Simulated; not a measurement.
Species: the fluorine ion F6+. Configuration: [He] 2s0.5 2p0.5 (fractional occupations, a model configuration).

All-electron calculation, scalar-relativistic Kohn-Sham, BLYP, spin-polarised, spherical densities, point nucleus; open shells are filled with parallel spins first. Program: a radial shooting solver on a logarithmic mesh with Libxc functionals.

Energy parts (Ry):
total: -164.32182
kinetic: 164.51175
electron-nucleus: -346.07964
Hartree: 29.60874
exchange-correlation: -12.36267

Orbitals (lengths in bohr, moments of r in powers of bohr):
| orbital | occ. | eigenvalue (Ry) | <1/r> |
|---|---|---|---|
| 1s up | 1 | -63.01298 | 8.677 |
| 1s down | 1 | -62.87672 | 8.683 |
| 2s up | 0.5 | -12.69969 | 1.905 |
| 2p up | 0.5 | -11.65599 | 1.829 |

The highest occupied level is 2p up at -158.59 eV. The density falls to 0.001 e/bohr^3 at r = 1.71 bohr.

The run behind this took 0.06 s of wall time on one thread (processor not recorded).
